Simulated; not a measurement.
Tm3+, configuration [Xe] 4f12 (the NIST ground configuration). Calculated with a radial shooting solver on a logarithmic mesh with Libxc functionals: Dirac Kohn-Sham, PBE, spin-unpolarised, spherical densities, finite nucleus; open shells are shared between the two j in proportion to 2j + 1; Fermi nuclear charge, rms radius 5.2256 fm.

Spin-orbit splittings of the eigenvalues, e(l+1/2) - e(l-1/2), with zeta = 2 splitting/(2l+1) and mean radii in bohr:

[
 {"shell": "2p", "occ.": "6", "splitting (eV)": "980.1", "zeta (eV)": "653.4", "<r> j=l-1/2": "0.07008", "<r> j=l+1/2": "0.07747"},
 {"shell": "3p", "occ.": "6", "splitting (eV)": "206.9", "zeta (eV)": "138.0", "<r> j=l-1/2": "0.2103", "<r> j=l+1/2": "0.2241"},
 {"shell": "3d", "occ.": "10", "splitting (eV)": "45.22", "zeta (eV)": "18.09", "<r> j=l-1/2": "0.1973", "<r> j=l+1/2": "0.2016"},
 {"shell": "4p", "occ.": "6", "splitting (eV)": "46.82", "zeta (eV)": "31.21", "<r> j=l-1/2": "0.5057", "<r> j=l+1/2": "0.5374"},
 {"shell": "4d", "occ.": "10", "splitting (eV)": "8.539", "zeta (eV)": "3.416", "<r> j=l-1/2": "0.5637", "<r> j=l+1/2": "0.5749"},
 {"shell": "4f", "occ.": "12", "splitting (eV)": "1.274", "zeta (eV)": "0.3640", "<r> j=l-1/2": "0.7420", "<r> j=l+1/2": "0.7552"},
 {"shell": "5p", "occ.": "6", "splitting (eV)": "6.253", "zeta (eV)": "4.169", "<r> j=l-1/2": "1.344", "<r> j=l+1/2": "1.442"}
]

Timing: the run behind this took 0.11 s of wall time on one thread (processor not recorded).
